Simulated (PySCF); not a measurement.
## Levels of At⁸²⁺ from EOM-EA-GCCSD

Reference: closed-shell At⁸³⁺, 1s2; one electron is added. Calculated with PySCF 2.14, two-component X2C-1e with screened spin-orbit coupling, an uncontracted even-tempered set (16 s from 35 bohr⁻², ratio 2.6; 13 p from 45 bohr⁻², ratio 2.6; 6 d from 46 bohr⁻², ratio 2.8; 3 f from 1900 bohr⁻², ratio 2.8); frozen nothing; the 28 highest virtual spinors dropped; of the others 56 kept and the rest restored at second order. No Breit or QED terms. Binding energies in eV.

```csv
level,Koopmans,second order,EOM-CCSD
2s1/2,27181.9,27182.2,27182.2
2p1/2,26952.1,26952.7,26952.7
2p3/2,24047.7,24048.0,24048.0
```

Electric-dipole lines between these computed levels:

```csv
lower,upper,ΔE (eV),vacuum wavelength (nm)
2s1/2,2p1/2,229.50,5.402
2s1/2,2p3/2,3134.2,0.3956
```

For comparison, the ionisation energy of At⁸²⁺ is 27139 ± 0.4 eV (theoretical estimate listed by NIST; NIST Atomic Spectra Database, ionization energies).

Only part of the computed levels is shown.
